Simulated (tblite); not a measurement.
C6H2 (charge +1 and doublet state).
SMILES: `C#CC#C[C]=[CH+]`

Computed geometry: GFN2-xTB, gas phase. This method treats the open shell by occupation alone, without spin polarisation.

Masses are those of the commonest isotopes; rigid-rotor values at the optimised geometry. 

What are the moment of inertia and the rotational constant?

I = 377.723 u·Å², B = 505379 MHz·u·Å²/I = 1338 MHz (0.0446 cm⁻¹, or 0.064 K as hB/k).

If the electronic state has orbital angular momentum about the axis (Π, Δ; not determined here), the simple ladder of levels BJ(J+1) doesn't apply.

Its GFN2-xTB frequencies are all real (lowest 104 cm⁻¹). Zero-point vibration and centrifugal distortion are left out.

***

C4H4Si.
InChI=1S/C4H4Si/c1-2-3-4-5/h1H,5H3

Structure optimised with GFN2-xTB, isolated species.

Masses are those of the commonest isotopes; rigid-rotor values at the optimised geometry. 

(1) Give the principal moments of inertia and the rotational constants in MHz.

(2) Classify the top.

(3) Estimate the classical rotational partition function at 50 K and 100 K.

Answers

(1) Ia = 5.87, Ib = 388.39, Ic = 388.40 u·Å²; 505379 MHz·u·Å²/I gives A = 86037, B = 1301, C = 1301 MHz.

(2) A prolate symmetric top, as the point group C3v requires two equal moments: κ = (2 × 1301 − 86037 − 1301)/(86037 − 1301) = -1.00.

(3) Point group C3v, symmetry number σ = 3; q = (√π/σ)·√((kT/h)³/(ABC)), k/h = 20836.6 MHz/K: 1650 at 50 K, 4660 at 100 K.

Its GFN2-xTB frequencies are all real (lowest 104 cm⁻¹). Zero-point vibration and centrifugal distortion are left out.

These are computed values.

Wall-clock times with 8 to 9 atoms in the input: GFN2-xTB geometry optimisation (2 runs), 0.04 to 0.06 s each; GFN2-xTB harmonic vibrations run (2 runs), 0.09 to 0.16 s each. They ran on one thread of Arm Neoverse V1 or Arm Neoverse V2. The times give a sense of scale, and aren't a controlled comparison. The hosts were shared, so the times are rough.
